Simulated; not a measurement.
Reactions of `C#C[SiH]1CS1`.

Computed with an electronic-structure code on PBE0-D4/def2-TZVP structures; ΔE is electronic, products minus reactants. CCSD(T)/CBS adds triple-zeta CCSD(T) − MP2 to the extrapolated MP2 energy (def2 sets, frozen cores). This one scheme is used for every species. Functionals use def2-TZVPP. For Ge, Se outer-core shells are correlated without core-valence functions, which leaves a few kJ/mol of doubt a bond. Scalar relativity is left out up to krypton. Each species was taken in one conformer, which may not be the lowest.

```json
{"reaction": "`C#C[SiH]1CS1` + H–F → `F[SiH]1CS1` + `C#C`", "CCSD(T)/CBS(def2) (kcal/mol)": "?"}
{"reaction": "`C#C[SiH]1CS1` + HCl → `Cl[SiH]1CS1` + `C#C`", "CCSD(T)/CBS(def2) (kcal/mol)": "-13.8"}
{"reaction": "`C#C[SiH]1CS1` + H₂Se → `C#C[SeH]` + `C1[SiH2]S1`", "CCSD(T)/CBS(def2) (kcal/mol)": "19.5"}
{"reaction": "`C#C[SiH]1CS1` + GeH₄ → `[GeH3][SiH]1CS1` + `C#C`", "CCSD(T)/CBS(def2) (kcal/mol)": "3.4"}
{"reaction": "`C#C[SiH]1CS1` + CH₃NH₂ → `C#CNC` + `C1[SiH2]S1`", "CCSD(T)/CBS(def2) (kcal/mol)": "20.8"}
```

Task: Fill in the missing values. (Estimate.)

Result: Computed: `C#C[SiH]1CS1` + H–F → `F[SiH]1CS1` + `C#C`: -21.9 kcal/mol.

Largest T1 diagnostic: 0.013, for `C#C[SiH]1CS1`.

Wall-clock times of runs on species here (2 to 10 atoms): PBE0-D4/def2-TZVPP single point (13 runs), 0.15 to 16 s each on 2 to 4 threads; PBE0-D4/def2-TZVP vibrational analysis (12 runs), 1.2 s to 11 min each on 2 threads. They ran on various AMD EPYC, Arm Neoverse and Intel Xeon processors (where recorded). Some hosts were shared, so the times are rough. The program was a development build.
